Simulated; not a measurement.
Starting geometry of a relaxation: BHF, start shape: bent 90.

```xyz
3

B      0.0605     0.0000    -0.5958
H      0.8634     0.0000     0.2071
F     -0.9239     0.0000     0.3887
```
Charge 0, spin multiplicity 2.

Method: frozen-core CCSD(T)/def2-TZVP, unrestricted.

After 6 energy evaluations the energy has fallen by 20.4 kcal/mol and the intended bonds are there, in a shape that is bent, 121°. The end point (Cs): minimum.

Final distances B1–H2 1.205 Å, B1–F3 1.308 Å; angles at B1 121°.

At the end point <S²> of the reference = 0.75. Bonds are judged by distance (1.2 times the sum of covalent radii, 1.32 for bridging hydrogen, 1.5 where pieces are held stiffly; atoms across a flat four-ring of two O, N, S or halogen bridges, and doubly bridged s-block atoms, are not joined).
